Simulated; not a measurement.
Total energies of (Me2Ga-mu-SMe)2 (C₆H₁₈Ga₂S₂) from the program at PBE0-D4/def2-SVP, gas phase (1 Eh = 27.2114 eV = 2625.5 kJ/mol). The reference geometry is relaxed at PBE-D4/def2-SVP.

```
                 state                    geometry  energy (Eh)
      charge 0 singlet                   reference  -4883.73478
      charge 1 doublet                   reference  -4883.42056
      charge 1 doublet  relaxed at PBE-D4/def2-SVP  -4883.43960
free Ga atom (doublet)                           –  -1924.30552
 free C atom (triplet)                           –    -37.76066
 free S atom (triplet)                           –   -397.83788
 free H atom (doublet)                           –     -0.50029
```

(1) Work out the vertical ionisation energy to the doublet.

(2) How much does the charge 1 doublet relax, and what is the adiabatic ionisation energy?

(3) What is the binding energy per atom against free atoms?

(1) E(charge 1 doublet) − E(charge 0 singlet) = -4883.42056 − (-4883.73478) = 0.31422 Eh = 8.55 eV. For comparison, −ε of the highest occupied level is 6.97 eV at this level, 1.58 eV less.

(2) Relaxation: -4883.42056 − (-4883.43960) = 0.01904 Eh = 0.52 eV. Adiabatic ionisation energy: 0.29518 Eh = 8.03 eV, without zero-point energy. 

(3) Atoms: 2 × (-1924.30552) + 6 × (-37.76066) + 2 × (-397.83788) + 18 × (-0.50029) = -4879.85598 Eh. Binding: -4879.85598 − (-4883.73478) = 3.87880 Eh = 105.55 eV, or 3.77 eV for each of 28 atoms (no zero-point energy, no counterpoise term).

Run times: 3 timed runs behind this (PBE0-D4/def2-SVP single point; inputs of 28 atoms) took 14 to 50 s of wall time each, on 4 threads of Arm Neoverse V1. Launch command: `dft run in.yaml --threads 4 --pin off --events-out ev --progress --plain --max-ram 6963MiB`. The hosts were shared, so the times are rough. The program was a development build.
